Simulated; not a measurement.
Frontier orbitals of `[SiH3][SiH]1OC[SiH2]1`.

Cartesian coordinates in Å:
```
Si -2.0693 -0.1394 1.3291
Si -0.5230 0.7002 -0.2170
O -0.2043 -0.3677 -1.4741
C 1.2105 -0.6553 -1.4289
Si 1.7613 0.3903 0.0938
H -2.1993 0.8343 2.4488
H -1.5922 -1.4370 1.8781
H -3.4100 -0.3413 0.7156
H -1.0024 2.0225 -0.7191
H 1.6762 -0.3482 -2.3701
H 1.3623 -1.7325 -1.3120
H 2.7365 1.4753 -0.1974
H 2.2537 -0.4014 1.2530
```

Total charge 0; spin multiplicity 1. All single points use the PBE0-D4/def2-TZVP geometry. Basis def2-TZVPP, the Gaussian-basis code of the program.

```
functional  HOMO (eV)  LUMO (eV)  gap (eV)
       PBE      -6.22      -1.67      4.55
    B97M-V      -6.60      -1.59      5.01
      PBE0      -7.36      -0.82      6.54
     B3LYP      -7.16      -0.97      6.19
   r2SCAN0      -7.50      -0.68      6.82
     BHLYP      -8.33       0.16      8.49
   ωB97X-V      -9.56       1.23     10.79
   ωB97M-V      -9.34       0.92     10.26
```

A quarter of exact exchange (PBE0) shifts PBE's HOMO by −1.14 eV and its LUMO by +0.85 eV; full exchange at long range (ωB97M-V) shifts them by −3.13 and +2.59 eV. The gap opens from 4.55 to 10.26 eV, since occupied levels lose self-interaction and empty ones feel all the electrons. A positive LUMO is unbound and depends on the basis.

B3LYP here is the variant with VWN-RPA as its local correlation; programs differ in this.

Wall times of runs on this molecule (13 atoms): PBE0-D4/def2-TZVPP single point, 4.8 s; B97M-V/def2-TZVPP single point, 6.5 s; wB97X-V/def2-TZVPP single point, 12 s; wB97M-V/def2-TZVPP single point, 18 s; PBE0-D4/def2-TZVP relaxation, 49 s; PBE0-D4/def2-TZVP vibrational analysis, 2.5 min. They ran on 4 threads of Arm Neoverse V1 (where recorded). Some hosts were shared, and the program was a development build.
